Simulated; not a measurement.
`F[SiH2]C1(F)CO1` → `FC1CO1` + `F[SiH]` at 400 K and 1 bar (silylene formation by 1,1-elimination).

Calculated with an electronic-structure code (gas phase, PBE0-D4/def2-TZVP geometries, no zero-point term in ΔE). CBS: MP2 limit from def2 TZ/QZ plus the TZ coupled-cluster correction, frozen cores. This one scheme is used for every species. Each species was taken in one conformer, which may not be the lowest.

| species | CCSD(T)/CBS energy (Eh) | H − E (kJ/mol) | S (J/(mol·K)) |
| --- | --- | --- | --- |
| `F[SiH2]C1(F)CO1` | -642.35344 | 189.0 | 376.0 |
| `FC1CO1` | -252.81736 | 150.4 | 285.1 |
| `F[SiH]` | -389.46371 | 36.4 | 250.8 |

H − E and S are ideal-gas, rigid-rotor, harmonic terms from PBE0-D4/def2-TZVP, for one conformer and one mirror image of each species. 1 Eh = 2625.50 kJ/mol, R = 8.31446 J/(mol·K).

By hand: ΔE, ΔH, ΔS and ΔG.

ΔE = (-252.81736) + (-389.46371) − (-642.35344) = 0.07237 Eh = 190.0 kJ/mol. Δ(H − E) = 150.4 + 36.4 − 189.0 = -2.2, so ΔH = 187.8 kJ/mol. ΔS = 285.1 + 250.8 − 376.0 = 159.9 J/(mol·K). ΔG = 187.8 − 400 × (159.9)/1000 = 123.8 kJ/mol.

By hand: the equilibrium constant, and the temperature at which ΔG would vanish if ΔH and ΔS stayed fixed.

log₁₀ K = −ΔG/(RT ln 10) = -16.2. ΔG = 0 at ΔH/ΔS = 1174 K.

The number of gas molecules changes by +1, which sets the sign of ΔS. A doubt of 5 kJ/mol in ΔE shifts log₁₀ K by 0.7 here. Other conformers and mirror images would add mixing entropy, several J/(mol·K) or more a flexible species. These are equilibria of isolated gas molecules and say nothing of rates. Largest T1 diagnostic: 0.015 (customary marks: 0.02 for closed shells, 0.045 for open ones).

Wall-clock times of runs on species here (3 to 10 atoms): PBE0-D4/def2-TZVP relaxation (3 runs), 3 to 21 s each; PBE0-D4/def2-TZVP vibrational analysis (3 runs), 3.7 s to 1.7 min each. They ran on 2 to 4 threads of Intel Xeon Platinum 8559C (where recorded). Some hosts were shared with other jobs. The program was a development build.
